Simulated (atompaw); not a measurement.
**Logarithmic derivatives: polonium, PAW (atompaw)**

```
Element                 : polonium (Po)
Generator               : atompaw 4.2.0.5
Type                    : PAW
Functional              : LDA (PW92)
Relativity              : scalar-relativistic
Frozen core             : [Kr] 4d10 4f14 5s2
Valence charge          : 22
Reference configuration : 5p6 5d10 6s1.75 6p4.25
Partial waves           : 6s (bound): rc 1.95 bohr; 6s channel at 0.05 Ry: rc 1.95 bohr; 5p (bound): rc 1.70 bohr; 6p (bound): rc 1.95 bohr; 5d (bound): rc 1.95 bohr; 5d channel at -2.1 Ry: rc 1.95 bohr
Local potential         : bessel scheme, radius 1.55 bohr
Core correction         : smooth core density matched at 1.80 bohr
Augmentation charge     : sinc compensation charge, radius 1.80 bohr; PAW radius 1.95 bohr; waves and projectors: custom rrkj gramschmidtortho
```

The phase is arctan(r·u′/u) with u = r·R(r), unwrapped; energies in Ry, scanned from -10 to 5 Ry. A pole is an energy at which the radial function vanishes at the test radius. The pseudo phase is shifted by a multiple of π to meet the all-electron one at the reference energy, and phase errors are pseudo minus all-electron; the curves can meet again beyond the range given. Levels narrower than the energy grid can be missing from the lists of poles.

| channel | radius (bohr) | reference energy (Ry) | poles, all-electron | poles, pseudo | unbroken range about the reference energy with phases within 0.05 rad | phase error 1 Ry above the reference energy (rad) |
| --- | --- | --- | --- | --- | --- | --- |
| s | 1.96 | -1.28 | 2.80 | 2.76, 4.27 | below 4.0 | +0.000 |
| p | 1.96 | -0.44 | -7.72 | -7.72 | the whole range | +0.006 |
| d | 1.96 | -2.48 | -1.91 | -1.91 | the whole range | +0.000 |

Phases in the s channel:

```csv
E (Ry),all-electron,pseudo
-10.00,1.387,1.383
-9.52,1.379,1.377
-9.04,1.372,1.369
-8.56,1.363,1.361
-8.08,1.354,1.352
-7.60,1.343,1.342
-7.12,1.331,1.330
-6.64,1.317,1.316
-6.16,1.300,1.299
-5.68,1.280,1.279
-5.20,1.255,1.254
-4.72,1.223,1.223
-4.24,1.182,1.181
-3.76,1.124,1.123
-3.28,1.040,1.039
-2.80,0.905,0.905
-2.32,0.670,0.669
-1.84,0.235,0.235
-1.36,-0.385,-0.385
-0.88,-0.867,-0.867
-0.40,-1.133,-1.133
0.08,-1.283,-1.283
0.56,-1.376,-1.376
1.04,-1.440,-1.440
1.52,-1.487,-1.487
2.00,-1.524,-1.524
2.48,-1.554,-1.555
2.96,-1.579,-1.582
3.44,-1.602,-1.608
3.92,-1.623,-1.651
4.40,-1.643,-4.749
4.88,-1.663,-4.788
```

Run time: the atompaw run behind this took 7.7 s of wall time on one thread (processor not recorded).
